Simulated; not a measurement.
Start from `C=CB(C)Cl` and change one atom or group to get `C=CBCl`.

PBE0-D4/def2-TZVP geometries, multiplicity 1. Each molecule was computed in one conformer, which needn't be the lowest.

```csv
property,`C=CB(C)Cl`
HOMO energy (ωB97M-V/def2-TZVPP) / eV,-10.45
HOMO–LUMO gap (PBE0/def2-TZVPP) / eV,6.41
HOMO–LUMO gap (PBE/def2-TZVPP) / eV,4.23
LUMO energy (B3LYP/def2-TZVPP) / eV,-2.02
"ideal-gas entropy at 298 K and 1 bar (rigid rotor, harmonic PBE0-D4/def2-TZVP) / J/(mol·K)",345
HOMO energy (PBE/def2-TZVPP) / eV,-6.99
```

(1) Give the same properties after the change, and the shifts. (An estimate is asked.)

## Answers

(1) The program gave:
```json
{"property": "HOMO energy (ωB97M-V/def2-TZVPP) / eV", "`C=CBCl`": "-10.69", "shift": "-0.24"}
{"property": "HOMO–LUMO gap (PBE0/def2-TZVPP) / eV", "`C=CBCl`": "6.39", "shift": "-0.02"}
{"property": "HOMO–LUMO gap (PBE/def2-TZVPP) / eV", "`C=CBCl`": "4.05", "shift": "-0.18"}
{"property": "LUMO energy (B3LYP/def2-TZVPP) / eV", "`C=CBCl`": "-2.25", "shift": "-0.23"}
{"property": "ideal-gas entropy at 298 K and 1 bar (rigid rotor, harmonic PBE0-D4/def2-TZVP) / J/(mol·K)", "`C=CBCl`": "298", "shift": "-47"}
{"property": "HOMO energy (PBE/def2-TZVPP) / eV", "`C=CBCl`": "-7.07", "shift": "-0.08"}
```

The zero-point energy changes by -73.6 kJ/mol with -9 modes. Modes under 60 cm⁻¹, often nearly free rotors, make the harmonic entropy too high.

B3LYP here is the variant with VWN-RPA as its local correlation; programs differ in this.

Positive LUMOs are unbound, so they and the gaps depend on the basis.

Wall times of runs on species here (8 to 11 atoms): PBE0-D4/def2-TZVPP single point (2 runs), 2.3 to 2.4 s each; B97M-V/def2-TZVPP single point (2 runs), 6.5 to 8 s each; wB97M-V/def2-TZVPP single point (2 runs), 7.5 to 9.5 s each; PBE0-D4/def2-TZVP relaxation (2 runs), 14 to 82 s each; PBE0-D4/def2-TZVP vibrational analysis (2 runs), 76 s to 2 min each. They ran on 2 to 4 threads of Arm Neoverse V2 (where recorded). Some hosts were shared with other jobs. The program was a development build.
